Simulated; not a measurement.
One elementary step

Start structure (BNH3ClO, singlet), relaxed at PBE0-D4/def2-TZVP:

```xyz
7
angstrom
B 0.0566 0.2868 -0.0909
O 0.9515 0.7239 0.8356
N -0.4609 -1.0051 -0.0271
H -0.1916 -1.6465 0.6979
Cl -0.4682 1.3740 -1.4098
H 1.2339 1.6278 0.6861
H -1.1214 -1.3609 -0.6919
```

The step: BNH₃ClO ([NH2][B]([OH])[Cl]) → BNHCl ([NH][B][Cl]) + H₂O (still joined by a long B–O bond); bonds formed: O2–H4; bonds broken: N3–H4; bonds weakened to dative contacts: B1–O2. Computed with an electronic-structure code (basis: def2-TZVPP and def2-QZVPP); correlated methods freeze the cores. Extrapolation: Hartree–Fock as exp(−7.88 √X), correlation as X^−2.97. Energies below are by CCSD(T) at an estimated basis limit (MP2 extrapolated from triple and quadruple zeta, plus CCSD(T) − MP2 in triple zeta).

(1) What are the electronic barrier and the energy of the step, from the start structure to the end structure? (To be estimated.)

The T1 diagnostic stays at or below 0.014.

## Answers

(1) By the calculation: Barrier 3.071 eV; step energy 2.894 eV (uphill); reverse barrier, their difference, 0.177 eV. Barrier and step energy count from the start structure, the reverse barrier from the end structure.

The saddle point: One imaginary mode of 925i cm⁻¹.
```
 pair  start (Å)  saddle (Å)  end (Å)
O2–H4       2.64        1.09     0.98
B1–O2       1.36        1.56     1.61
N3–H4       1.00        1.53     2.11
```

Zero-point energy (harmonic, PBE0-D4): ZPE is 1.295 eV at the start and 1.157 eV at the saddle, so the barrier goes from 3.071 to 2.933 eV.

First-order rate constant out of the start structure at 698 K by transition-state theory, with harmonic vibrational free energies alone and no tunnelling: ΔA‡ = 2.970 eV, so k = (kB T/h) exp(−ΔA‡/kB T) ≈ 10^-8 s⁻¹ (an order of magnitude at best: rotation, the number of equivalent paths and anharmonicity are left out).

Labels in which every atom is bracketed show which atoms are joined, not bond orders.

For scale, one of the runs: CCSD(T)/def2-TZVPP, 177 basis functions, launched by `dft run in.yaml --threads 2 --pin off --events-out ev --progress --plain --max-ram 4352MiB`. Time: 44 s of wall clock on 2 CPU threads of an Arm Neoverse V1; the host was shared. Peak host memory: 1.7 GiB.
